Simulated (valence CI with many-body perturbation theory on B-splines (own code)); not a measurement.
## Cf²⁵⁺: E2, M1 decay

Computed by relativistic CI+MBPT: five valence electrons over a frozen Dirac-Fock core [Xe] 4f14, radial functions for each j: 7 s, 7 p, 8 d, 6 f, 4 g, 1 h, with the one-electron correlation potential Σ1 (screened to all orders), the two-electron term Σ2, the three-electron term Σ3, Breit, model QED; selected single and double excitations, second order for the rest (own B-spline code, finite nucleus).

No measured levels were compared; by estimate terms of the open shell hold to 2 to 4 % of their energy, and close levels can change places. Only levels of the ground parity were solved; by the run's estimate the other parity begins above the list, which can be wrong where configurations are misplaced.

Lines 1 to 50 of 120 in falling wavelength, among levels below 68.645 eV, chosen from the decays that carry over 1 % of a level's rate. Wavelengths and rates use the calculated energies, so an error of 5000 cm⁻¹ moves a line at 1710 nm by 85 % and its rate by three times that or more. Electric multipoles are in the length gauge, E1 and E2 with the static RPA response of the core. Weak lines are less certain than strong ones. Lines between different terms over intervals too small for the method are left out, as are lines whose strength nearly cancels. Intervals below about 5000 cm⁻¹, as at the head of this list, are uncertain by tens of per cent. Branching is blank where the lifetime is uncertain.

Levels are named by their leading jj configuration (3d3/2^4 stands for four electrons in 3d with j = 3/2), which in mixed levels can hold well under half, so a name can repeat and another be missing. Letters in brackets count levels of one name in rising energy.

| λ vac (nm) | Upper | Lower | Type | A (s⁻¹) | Branch % |
| --- | --- | --- | --- | --- | --- |
| 1710 | (5d3/2^3 5d5/2^2) J=11/2 | (5d3/2^3 5d5/2^2) J=7/2 [a] | E2 | 4.12e-07 |  |
| 1258 | (5d3/2^3 5d5/2^2) J=9/2 | (5d3/2^3 5d5/2^2) J=11/2 | M1 | 4.14e+00 | 6.8 |
| 724.7 | (5d3/2^3 5d5/2^2) J=9/2 | (5d3/2^3 5d5/2^2) J=7/2 [a] | M1 | 2.57e+01 | 42.0 |
| 590.6 | (5d3/2^3 5d5/2^2) J=5/2 [b] | (5d3/2^3 5d5/2^2) J=3/2 [a] | M1 | 3.71e+01 | 2.5 |
| 439.3 | (5d3/2^3 5d5/2^2) J=1/2 | (5d3/2^3 5d5/2^2) J=3/2 [a] | M1 | 2.63e+02 | 74.8 |
| 348.0 | (5d3/2^3 5d5/2^2) J=7/2 [b] | (5d3/2^3 5d5/2^2) J=7/2 [a] | M1 | 4.53e+01 | 5.2 |
| 277.9 | (5d3/2^2 5d5/2^3) J=9/2 [c] | (5d3/2^2 5d5/2^3) J=9/2 [b] | M1 | 2.88e+02 | 1.7 |
| 245.6 | (5d3/2^3 5d5/2^2) J=3/2 [b] | (5d3/2^3 5d5/2^2) J=5/2 [b] | M1 | 1.25e+02 | 2.6 |
| 230.0 | (5d3/2^3 5d5/2^2) J=5/2 [b] | (5d3/2^3 5d5/2^2) J=5/2 [a] | M1 | 6.55e+02 | 43.4 |
| 226.8 | (5d3/2^2 5d5/2^3) J=3/2 [c] | (5d3/2^2 5d5/2^3) J=1/2 [b] | M1 | 2.14e+02 | 1.2 |
| 177.2 | (5d3/2^2 5d5/2^3) J=3/2 [c] | (5d3/2^2 5d5/2^3) J=5/2 [c] | M1 | 5.86e+02 | 3.3 |
| 173.4 | (5d3/2^3 5d5/2^2) J=3/2 [b] | (5d3/2^3 5d5/2^2) J=3/2 [a] | M1 | 3.72e+02 | 7.7 |
| 144.8 | (5d3/2^2 5d5/2^3) J=1/2 [a] | (5d3/2^3 5d5/2^2) J=3/2 [b] | M1 | 2.46e+03 | 4.5 |
| 134.6 | (5d3/2^2 5d5/2^3) J=3/2 [a] | (5d3/2^3 5d5/2^2) J=3/2 [b] | M1 | 1.26e+03 | 1.6 |
| 131.8 | (5d3/2^2 5d5/2^3) J=5/2 [b] | (5d3/2^3 5d5/2^2) J=3/2 [b] | M1 | 1.66e+03 | 3.8 |
| 120.9 | (5d3/2^2 5d5/2^3) J=5/2 [d] | (5d3/2^2 5d5/2^3) J=5/2 [b] | M1 | 1.20e+03 | 3.6 |
| 118.8 | (5d3/2^3 5d5/2^2) J=3/2 [b] | (5d3/2^3 5d5/2^2) J=5/2 [a] | M1 | 3.06e+02 | 6.3 |
| 106.0 | (5d3/2^2 5d5/2^3) J=5/2 [c] | (5d3/2^3 5d5/2^2) J=3/2 [b] | M1 | 9.34e+03 | 17.1 |
| 105.1 | (5d3/2^2 5d5/2^3) J=9/2 [a] | (5d3/2^3 5d5/2^2) J=7/2 [b] | M1 | 3.88e+03 | 13.2 |
| 102.4 | (5d3/2^2 5d5/2^3) J=7/2 [a] | (5d3/2^3 5d5/2^2) J=5/2 [b] | M1 | 6.88e+03 | 15.7 |
| 102.2 | (5d3/2^2 5d5/2^3) J=5/2 [a] | (5d3/2^3 5d5/2^2) J=3/2 [a] | M1 | 1.41e+03 | 1.8 |
| 99.38 | (5d3/2^2 5d5/2^3) J=5/2 [a] | (5d3/2^3 5d5/2^2) J=7/2 [a] | M1 | 5.22e+03 | 6.5 |
| 99.14 | (5d3/2 5d5/2^4) J=3/2 [a] | (5d3/2^2 5d5/2^3) J=1/2 [b] | M1 | 1.19e+03 | 1.1 |
| 98.35 | (5d3/2^2 5d5/2^3) J=5/2 [d] | (5d3/2^2 5d5/2^3) J=7/2 [a] | M1 | 1.99e+03 | 5.9 |
| 98.27 | (5d3/2^3 5d5/2^2) J=5/2 [a] | (5d3/2^4 5d5/2) J=5/2 | M1 | 3.59e+04 | 100.0 |
| 96.56 | (5d3/2^2 5d5/2^3) J=7/2 [a] | (5d3/2^3 5d5/2^2) J=9/2 | M1 | 9.83e+03 | 22.4 |
| 96.20 | (5d3/2^2 5d5/2^3) J=1/2 [a] | (5d3/2^3 5d5/2^2) J=1/2 | M1 | 1.61e+04 | 29.4 |
| 93.76 | (5d3/2^2 5d5/2^3) J=1/2 [b] | (5d3/2^3 5d5/2^2) J=3/2 [b] | M1 | 9.42e+02 | 2.2 |
| 92.97 | (5d3/2^2 5d5/2^3) J=11/2 | (5d3/2^3 5d5/2^2) J=9/2 | M1 | 4.37e+03 | 14.7 |
| 92.96 | (5d3/2^2 5d5/2^3) J=5/2 [b] | (5d3/2^3 5d5/2^2) J=7/2 [b] | M1 | 4.74e+03 | 10.9 |
| 92.27 | (5d3/2 5d5/2^4) J=7/2 [a] | (5d3/2^2 5d5/2^3) J=5/2 [c] | M1 | 7.01e+03 | 8.0 |
| 91.58 | (5d3/2^2 5d5/2^3) J=3/2 [a] | (5d3/2^3 5d5/2^2) J=1/2 | M1 | 3.45e+03 | 4.3 |
| 90.81 | (5d3/2^2 5d5/2^3) J=9/2 [a] | (5d3/2^3 5d5/2^2) J=9/2 | M1 | 3.27e+02 | 1.1 |
| 90.17 | (5d3/2 5d5/2^4) J=5/2 [a] | (5d3/2^2 5d5/2^3) J=3/2 [a] | M1 | 8.57e+03 | 6.7 |
| 89.98 | (5d3/2 5d5/2^4) J=9/2 | (5d3/2^2 5d5/2^3) J=7/2 [c] | M1 | 5.96e+03 | 9.6 |
| 88.32 | (5d3/2 5d5/2^4) J=3/2 [a] | (5d3/2^2 5d5/2^3) J=5/2 [c] | M1 | 7.67e+03 | 7.0 |
| 87.93 | (5d3/2 5d5/2^4) J=7/2 [a] | (5d3/2^2 5d5/2^3) J=9/2 [b] | M1 | 6.53e+03 | 7.4 |
| 86.94 | (5d3/2^2 5d5/2^3) J=3/2 [a] | (5d3/2^3 5d5/2^2) J=5/2 [b] | M1 | 1.35e+04 | 17.0 |
| 86.57 | (5d3/2^2 5d5/2^3) J=11/2 | (5d3/2^3 5d5/2^2) J=11/2 | M1 | 2.54e+04 | 85.3 |
| 85.77 | (5d3/2^2 5d5/2^3) J=5/2 [b] | (5d3/2^3 5d5/2^2) J=5/2 [b] | M1 | 1.61e+04 | 37.0 |
| 85.20 | (5d3/2^2 5d5/2^3) J=7/2 [a] | (5d3/2^3 5d5/2^2) J=7/2 [a] | M1 | 1.59e+04 | 36.3 |
| 84.70 | (5d3/2^2 5d5/2^3) J=9/2 [a] | (5d3/2^3 5d5/2^2) J=11/2 | M1 | 9.84e+03 | 33.4 |
| 84.44 | (5d3/2^2 5d5/2^3) J=5/2 [d] | (5d3/2^2 5d5/2^3) J=5/2 [a] | M1 | 5.21e+02 | 1.6 |
| 83.36 | (5d3/2 5d5/2^4) J=11/2 | (5d3/2^2 5d5/2^3) J=9/2 [b] | M1 | 6.07e+03 | 8.6 |
| 82.87 | (5d3/2^2 5d5/2^3) J=9/2 [b] | (5d3/2^3 5d5/2^2) J=7/2 [b] | M1 | 4.63e+03 | 8.6 |
| 80.78 | (5d3/2^2 5d5/2^3) J=7/2 [b] | (5d3/2^3 5d5/2^2) J=7/2 [b] | M1 | 5.22e+03 | 33.2 |
| 80.70 | (5d3/2^2 5d5/2^3) J=9/2 [a] | (5d3/2^3 5d5/2^2) J=7/2 [a] | M1 | 1.54e+04 | 52.1 |
| 80.39 | (5d3/2^2 5d5/2^3) J=5/2 [a] | (5d3/2^3 5d5/2^2) J=5/2 [a] | M1 | 7.30e+04 | 91.3 |
| 79.67 | (5d3/2^3 5d5/2^2) J=7/2 [a] | (5d3/2^4 5d5/2) J=5/2 | M1 | 1.82e+04 | 99.1 |
| 79.36 | (5d3/2^2 5d5/2^3) J=5/2 [c] | (5d3/2^3 5d5/2^2) J=7/2 [b] | M1 | 1.52e+04 | 27.8 |

Cost: the calculation behind this took 6.6 min of wall time on one thread of Arm Neoverse V1. The host was shared, so the time is rough.
